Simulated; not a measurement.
All-electron calculation, Dirac Kohn-Sham, BLYP, spin-unpolarised, spherical densities, finite nucleus; open shells fill j = l - 1/2 first; Fermi nuclear charge, rms radius of each element as measured or else 0.836 A^(1/3) + 0.57 fm. Program: a radial shooting solver on a logarithmic mesh with Libxc functionals. Each species is in its NIST ground configuration. Rank Tl3+, Ac3+, Bi3+, Rn3+, Th3+, Pa3+, Fr3+, Ra3+, At3+, U3+, Pb3+, Po3+ by mean radius of the outermost orbital (bohr), largest first.

Answer. Rn3+ 2.24, Po3+ 2.22, Fr3+ 2.15, At3+ 2.12, Pb3+ 2.10, Ra3+ 2.07, Bi3+ 2.02, Ac3+ 1.99, Th3+ 1.94, Pa3+ 1.89, U3+ 1.85, Tl3+ 1.36.

Run times: 24 timed runs behind this needed 0.17 to 0.21 s of wall time each (median 0.19 s), on one thread (processor not recorded).
